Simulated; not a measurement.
Reaction (cleavage of the Ge–Si bond): `F[C@H]1O[Si@H]1[GeH3]` + `[OH][GeH2][F]` → `[F][GeH2][O][GeH3]` + `FC1O[SiH2]1`

Program: an electronic-structure code. Geometries: PBE0-D4/def2-TZVP. ΔE: electronic, gas phase. CCSD(T)/CBS is the MP2 limit (def2-TZVPP, def2-QZVPP) plus CCSD(T) − MP2 in def2-TZVPP, frozen cores. Functionals use def2-TZVPP. B3LYP here is the variant with VWN-RPA as its local correlation; programs differ in this. For Ge outer-core shells are correlated without core-valence functions, which leaves a few kJ/mol of doubt a bond. Scalar relativity is left out up to krypton. One conformer a species, not always the lowest.

Problem. Is it downhill or uphill in electronic energy at CCSD(T)/CBS, and by how much? (Best estimate.)

Solution. The calculation gave: Downhill: ΔE = -2.7 kcal/mol.

Problem. What do these levels give: r2SCAN-D4, B3LYP-D4, ωB97X-V, ωB97M-V, B3LYP, SCS-MP2/def2-TZVPP, CCSD/def2-TZVPP, CCSD(T)/def2-TZVPP, HF/def2-QZVPP, SCS-MP2/def2-QZVPP, MP2/CBS(def2), CCSD/CBS(def2)? (Best estimate.)

Solution. The program gave: r2SCAN-D4 -1.2, B3LYP-D4 -2.5, ωB97X-V -3.4, ωB97M-V -2.9, B3LYP -2.6, SCS-MP2/def2-TZVPP -6.2, CCSD/def2-TZVPP -4.2, CCSD(T)/def2-TZVPP -3.6, HF/def2-QZVPP -9.5, SCS-MP2/def2-QZVPP -5.9, MP2/CBS(def2) -3.6, CCSD/CBS(def2) -3.2 kcal/mol.

Largest T1 diagnostic among the species: 0.015.

From PBE to PBE0 (25 % exact exchange), in def2-TZVPP and without D4, ΔE moves by −1.3 kcal/mol. In def2-TZVPP, CCSD(T) changes the Hartree–Fock value by +5.4 kcal/mol (the triples alone add +0.5 kcal/mol) and MP2 changes it by +4.5 kcal/mol.

Wall times of runs on species here (6 to 10 atoms): PBE0-D4/def2-TZVPP single point (4 runs), 1.5 to 3.9 s each on 2 to 4 threads; CCSD(T)/def2-TZVPP single point (4 runs), 2.6 s to 4.1 min each on 2 to 4 threads, plus one NVIDIA H100 GPU for one of the runs. They ran on AMD EPYC 7R13 or Arm Neoverse V1 (where recorded). Some hosts and some GPUs were shared, so the times are rough. The program was a development build.
